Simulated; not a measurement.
Problem. All-electron atom: Pa LXXXII in [Ne]. All-electron calculation, scalar-relativistic Kohn-Sham, r2SCAN, spin-polarised, spherical densities, finite nucleus; meta-GGA in the generalised Kohn-Sham scheme; Fermi nuclear charge, rms radius 5.6995 fm. Program: a radial shooting solver on a logarithmic mesh with Libxc functionals. Some entries of the table are withheld. Estimate them.

orbital,occ.,eigenvalue (Ry),<r^2> (bohr^2)
1s,2,-8918.847,(1)
2s,2,-2126.785,(2)
2p,6,(3),0.003447
3s,0,(4),0.02195
3p,0,(5),(6)

Solution. 
(1) 1s <r^2> (bohr^2): 0.0002696
(2) 2s <r^2> (bohr^2): 0.003922
(3) 2p eigenvalue (Ry): -1872.813
(4) 3s eigenvalue (Ry): -874.7274
(5) 3p eigenvalue (Ry): -801.3746
(6) 3p <r^2> (bohr^2): 0.02238

Timing: the run behind this needed 0.08 s of wall time on one thread (processor not recorded).
